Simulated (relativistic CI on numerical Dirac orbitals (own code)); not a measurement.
# Line list: Electric-dipole lines, Cf38+

Computed by Dirac-Coulomb-Breit CI, orbitals from a KLI potential per configuration, model QED (radiative potential, 1s self-energy scaled to tabulated hydrogen-like ionisation energies), unscaled Slater integrals (own radial code, finite nucleus).

Configuration list (outside the closed core [Kr]): 4d¹⁰4f¹⁴, 4d¹⁰4f¹³5s, 4d¹⁰4f¹²5s², 4d¹⁰4f¹³5p, 4d¹⁰4f¹²5s5p, 4d¹⁰4f¹³5d, 4d¹⁰4f¹²5p², 4d¹⁰4f¹²5s5d, 4d⁹4f¹⁴5s, 4d⁹4f¹³5s², 4d¹⁰4f¹²5p5d, 4d¹⁰4f¹³5f, 4d⁹4f¹³5s5p, 4d⁹4f¹⁴5p, 4d¹⁰4f¹³6s, 4d¹⁰4f¹²5d². Levels of other configurations are missing.

| λ vac (nm) | Lower | Upper | A (s⁻¹) | log gf | S velocity/length |
| --- | --- | --- | --- | --- | --- |
| 2.7324 | 4d¹⁰4f¹³5s ³F°3 [5] | 4d⁹4f¹⁴5s ³D2 [185] | 4.93e+12 | 0.44 | 0.93 |
| 3.0341 | 4d¹⁰4f¹³5s ¹F°3 [3] | 4d⁹4f¹⁴5s ¹D2 [101] | 3.79e+12 | 0.42 | 0.93 |
| 3.0385 | 4d¹⁰4f¹³5s ³F°4 [2] | 4d⁹4f¹⁴5s ³D3 [99] | 3.65e+12 | 0.55 | 0.92 |
| 5.0895 | 4d¹⁰4f¹³5p ³G4 [7] | 4d¹⁰4f¹³5d ³G°4 [43] | 8.83e+11 | 0.49 | 1.03 |
| 5.0961 | 4d¹⁰4f¹³5p ³D3 [6] | 4d¹⁰4f¹³5d ³F°3 [42] | 1.13e+12 | 0.49 | 1.01 |
| 5.1377 | 4d¹⁰4f¹³5p ³G3 [8] | 4d¹⁰4f¹³5d ³H°4 [56] | 1.50e+12 | 0.73 | 1.02 |
| 5.1442 | 4d¹⁰4f¹³5p ³G4 [7] | 4d¹⁰4f¹³5d ³H°5 [37] | 1.47e+12 | 0.81 | 1.03 |
| 5.1805 | 4d¹⁰4f¹³5p ³D3 [6] | 4d¹⁰4f¹³5d ³P°2 [33] | 1.36e+12 | 0.44 | 0.96 |
| 6.0060 | 4d¹⁰4f¹²5s² ¹I6 [26] | 4d¹⁰4f¹²5s5p ¹I°6 [193] | 1.26e+12 | 0.95 | 0.99 |
| 6.0485 | 4d¹⁰4f¹²5s² ³H5 [21] | 4d¹⁰4f¹²5s5p ³H°5 [169] | 1.06e+12 | 0.81 | 0.99 |
| 6.0487 | 4d¹⁰4f¹²5s² ³H6 [18] | 4d¹⁰4f¹²5s5p ³H°6 [130] | 1.18e+12 | 0.92 | 0.99 |
| 6.0756 | 4d¹⁰4f¹²5s² ³F4 [19] | 4d¹⁰4f¹²5s5p ³G°5 [132] | 9.78e+11 | 0.77 | 1.06 |
| 6.0948 | 4d¹⁰4f¹²5s² ³F4 [19] | 4d¹⁰4f¹²5s5p ³F°4 [131] | 1.00e+12 | 0.70 | 0.99 |
| 6.0950 | 4d¹⁰4f¹²5s² ³H4 [28] | 4d¹⁰4f¹²5s5p ³I°5 [199] | 1.15e+12 | 0.85 | 1.08 |
| 6.0998 | 4d¹⁰4f¹²5s² ¹G4 [22] | 4d¹⁰4f¹²5s5p ³G°5 [171] | 1.04e+12 | 0.80 | 1.07 |
| 6.1081 | 4d¹⁰4f¹²5s² ³H5 [21] | 4d¹⁰4f¹²5s5p ³I°6 [162] | 1.14e+12 | 0.92 | 1.08 |
| 6.1124 | 4d¹⁰4f¹²5s² ¹I6 [26] | 4d¹⁰4f¹²5s5p ¹K°7 [188] | 1.11e+12 | 0.97 | 1.10 |
| 6.1181 | 4d¹⁰4f¹²5s² ³H6 [18] | 4d¹⁰4f¹²5s5p ³I°7 [128] | 1.10e+12 | 0.97 | 1.09 |
| 6.1370 | 4d¹⁰4f¹²5s² ¹I6 [26] | 4d¹⁰4f¹²5s5p ¹H°5 [186] | 9.17e+11 | 0.76 | 0.89 |
| 6.1379 | 4d¹⁰4f¹²5s² ³H6 [18] | 4d¹⁰4f¹²5s5p ³G°5 [126] | 8.74e+11 | 0.73 | 0.91 |
| 6.1830 | 4d¹⁰4f¹³5s ³F°4 [2] | 4d¹⁰4f¹³5p ³F4 [13] | 4.92e+11 | 0.40 | 0.96 |
| 6.2135 | 4d¹⁰4f¹³5s ¹F°3 [3] | 4d¹⁰4f¹³5p ³F4 [13] | 3.28e+11 | 0.23 | 1.02 |
| 6.2344 | 4d¹⁰4f¹³5s ³F°2 [4] | 4d¹⁰4f¹³5p ³F2 [16] | 6.30e+11 | 0.26 | 0.95 |
| 6.2684 | 4d¹⁰4f¹³5s ¹F°3 [3] | 4d¹⁰4f¹³5p ¹F3 [12] | 6.11e+11 | 0.40 | 0.96 |
| 6.2956 | 4d¹⁰4f¹³5s ³F°4 [2] | 4d¹⁰4f¹³5p ³G5 [10] | 7.87e+11 | 0.71 | 1.04 |
| 6.2971 | 4d¹⁰4f¹³5s ³F°3 [5] | 4d¹⁰4f¹³5p ³G4 [15] | 7.84e+11 | 0.62 | 1.03 |
| 6.3207 | 4d¹⁰4f¹³5s ¹F°3 [3] | 4d¹⁰4f¹³5p ¹D2 [11] | 7.41e+11 | 0.35 | 0.92 |
| 8.4084 | 4d¹⁰4f¹³5p ³G4 [15] | 4d¹⁰4f¹³5d ³H°5 [90] | 4.85e+11 | 0.75 | 1.01 |
| 8.4096 | 4d¹⁰4f¹³5p ³G5 [10] | 4d¹⁰4f¹³5d ³H°6 [67] | 4.65e+11 | 0.81 | 1.00 |
| 8.4134 | 4d¹⁰4f¹³5p ³F4 [13] | 4d¹⁰4f¹³5d ³G°5 [74] | 3.29e+11 | 0.58 | 1.01 |

Terms are leading LS components. Brackets give the number of a level in order of energy, since labels repeat. The list gives strong lines, with weight on those to low levels, among the lowest 200 of 1948 levels, so that lines to higher ones, which can be the strongest, are missing. Levels whose partners in the same complex of configurations lie outside the list can be far off, and so can their lines. Rates are taken at the computed energies, electric ones in the length gauge. A velocity-to-length ratio far from 1 marks an uncertain rate.

At this charge energies of transitions that change n are usually good to better than 1 %, and those within a shell (Δn = 0) to a few per cent.

(1) From the table, what is the radiative lifetime of 4d¹⁰4f¹³5p ³F4?

Results:

(1) The listed rates from this level add up to about 8.20e+11 s⁻¹, 100 % of its decay; with all channels τ = 1.22e-12 s.

LS names give the leading component of a level, which can be under half, so a name can repeat, a term be missing and a line seem to break the LS rules.

The run behind this took 1.4 s of wall time on one thread (processor not recorded).
